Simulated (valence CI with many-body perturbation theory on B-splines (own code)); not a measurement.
**Sensitivity of CI+MBPT for No⁷⁹⁺**

Calculated by configuration interaction combined with many-body perturbation theory (CI+MBPT): five valence electrons over a frozen Dirac-Fock core [Ar], radial functions for each j: 6 s, 6 p, 5 d, 5 f, 1 g, with the one-electron correlation potential Σ1, the two-electron term Σ2, the three-electron term Σ3, Breit, model QED; selected CI, second order for the rest, scaled by the run's own slope (own B-spline code, finite nucleus).

The last digits are not significant, and no measured levels were compared; by estimate large intervals hold to a few tenths of a per cent, small ones and those within an open d or f shell to about a per cent. The list stops below the first excitations out of the core. Only levels of the ground parity were solved; by the run's estimate the other parity begins above the list, which can be wrong where configurations are misplaced.

The reference run has the lowest level (3d3/2^4 3d5/2) J=5/2 and an ionisation energy of 10661.5 eV. Its largest variational space holds 9999 state functions.

Levels are named by their leading jj configuration (3d3/2^4 stands for four electrons in 3d with j = 3/2), which in mixed levels can hold well under half, so a name can repeat and another be missing. Letters in brackets count levels of one name in rising energy.

Changed runs:
A. shift of the energy in Σ1 (hartree) 0 → 39.2; natural orbitals for correlation on → off
B. highest l in the core sums 6 → 3; highest l with Σ1, explicit Σ2 and valence Breit (higher l get mean screening factors) 3 → 1
C. shift of the energy in Σ1 (hartree) 0 → 39.2
D. correlating orbitals by l 3 3 3 3 1 → 0 0 0 0 0 (bad on purpose)

Excitation energies of the reference run in cm⁻¹, and shifts in cm⁻¹:

| Level | Reference | A | B | C | D |
| --- | --- | --- | --- | --- | --- |
| (3d3/2^3 3d5/2^2) J=5/2 [a] | 2450330 | +139 | -16322 | +2068 | -2646 |
| (3d3/2^3 3d5/2^2) J=11/2 | 2565320 | +533 | +35927 | +2064 | -2235 |
| (3d3/2^3 3d5/2^2) J=7/2 [a] | 2570990 | +1054 | +1205 | +2064 | -1530 |
| (3d3/2^3 3d5/2^2) J=3/2 [a] | 2610430 | +1506 | -19898 | +2065 | -872 |
| (3d3/2^3 3d5/2^2) J=9/2 | 2653540 | +1494 | +14529 | +2067 | -999 |
| (3d3/2^3 3d5/2^2) J=5/2 [b] | 2714860 | +2071 | +650 | +2069 | -180 |
| (3d3/2^3 3d5/2^2) J=7/2 [b] | 2761210 | +2310 | +1231 | +2066 | +102 |
| (3d3/2^3 3d5/2^2) J=1/2 | 2796120 | +2872 | -15922 | +2081 | +821 |
| (3d3/2^3 3d5/2^2) J=3/2 [b] | 3019950 | +4703 | -26193 | +2079 | +3426 |
| Ionisation energy (eV) | 10661.5 | -0.6 | +4.2 | -0.0012 | -0.9 |

Time and hardware: 5 timed runs behind this took 11 to 21 s of wall time each (median 20 s), on one thread of Arm Neoverse V1. The hosts were shared, so the times are rough.
